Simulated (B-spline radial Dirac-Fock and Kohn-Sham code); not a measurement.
Compton profile of Cf⁹⁺

System: californium as Cf⁹⁺, [Xe] 4f14 5d10 5f7 6s2 6p2.

Calculated with an atomic code on a B-spline grid, using the impulse approximation on Dirac-Fock densities. pz is in atomic units of momentum; subshell profiles are per electron, for a selection of subshells; open shells are spread over both j values by their weights.

```
 pz   J total   J 4f5/2   J 4f7/2   J 5p3/2   J 6p3/2
  0     7.346    0.0419    0.0425     0.151     0.317
0.2     7.309    0.0419    0.0425     0.151     0.317
0.3     7.262    0.0419    0.0425     0.151     0.316
0.4     7.198    0.0419    0.0425     0.151     0.314
0.5     7.118    0.0419    0.0425     0.151     0.309
0.6     7.024    0.0419    0.0425     0.151     0.302
0.8     6.803    0.0419    0.0425     0.150     0.276
  1     6.555    0.0419    0.0425     0.148     0.236
1.2     6.303    0.0419    0.0425     0.144     0.189
1.4     6.061    0.0419    0.0425     0.140     0.140
1.6     5.836    0.0419    0.0425     0.133    0.0976
1.8     5.626    0.0419    0.0425     0.125    0.0654
  2     5.424    0.0419    0.0425     0.116    0.0442
2.5     4.901    0.0419    0.0425    0.0890    0.0257
  3     4.323    0.0418    0.0425    0.0620    0.0248
  4     3.232    0.0416    0.0422    0.0251    0.0153
  5     2.519    0.0408    0.0413    0.0132   0.00538
  7     1.832    0.0365    0.0368    0.0114   0.00267
 10     1.184    0.0251    0.0249   0.00368   0.00107
 15    0.5952   0.00918   0.00884   0.00130  0.000288
 20    0.3429   0.00282   0.00265  0.000752  0.000177
 30    0.1404  0.000271  0.000243  0.000102  2.30e-05
 40   0.06851  3.31e-05  2.82e-05  8.70e-05  1.94e-05
 60   0.02281  1.05e-06    < 1e-6  3.35e-05  7.53e-06
100  0.005619    < 1e-6    < 1e-6  2.83e-06    < 1e-6
```

J(0) = 7.346. The 6s1/2 subshell gives the largest part, 12 %.

Mean momentum ⟨p⟩ by subshell (a.u.): 1s1/2 127, 2s1/2 44.8, 2p1/2 57.8, 2p3/2 44.5, 3s1/2 21.9, 3p1/2 26.1, 3p3/2 22.1, 3d3/2 26.5, 3d5/2 25.4, 4s1/2 11.8, 4p1/2 13.3, 4p3/2 11.7, 4d3/2 13.2, 4d5/2 12.7, 4f5/2 14.0, 4f7/2 13.8, 5s1/2 6.07, 5p1/2 6.53, 5p3/2 5.78, 5d3/2 6.00, 5d5/2 5.78, 5f5/2 5.19, 5f7/2 5.09, 6s1/2 2.95, 6p1/2 3.07, 6p3/2 2.73.
